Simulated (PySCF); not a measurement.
H₃F₃InN, singlet, geometry from GFN2-xTB (such geometries of metal compounds can be far from the true shape) (core potentials on In).

Input for PySCF:
```python
from pyscf import gto, scf, dft

mol = gto.Mole()
mol.atom = '''
    In   -0.02005362    0.13276182    0.17556089
    F     1.90108843    0.39279441    0.41405016
    F    -0.94912705   -1.18319077    1.28026546
    F    -1.05875624    1.49741502   -0.75937191
    N     0.18513249   -1.22564065   -1.62075642
    H    -0.31038702   -0.82031889   -2.41148338
    H    -0.21104212   -2.13734972   -1.40417687
    H     1.16928261   -1.33134370   -1.85602193
'''
mol.basis = 'def2-sv(p)'
mol.ecp = {'In': 'def2-sv(p)'}
mol.verbose = 4
mol.max_memory = 1800
mol.build()

mf = dft.RKS(mol)
mf.xc = 'r2scan'
mf = mf.density_fit(auxbasis='def2-universal-jkfit')
mf.kernel()
```

### Question
What does this run give for the HOMO-LUMO gap, Mulliken (on the basis functions themselves) charges in atom order?

### Answer

```yaml
HOMO-LUMO gap: 5.90 eV
Mulliken (on the basis functions themselves) charges in atom order: In1 1.09, F2 -0.45, F3 -0.45, F4 -0.45, N5 -0.67, H6 0.31, H7 0.31, H8 0.31
```
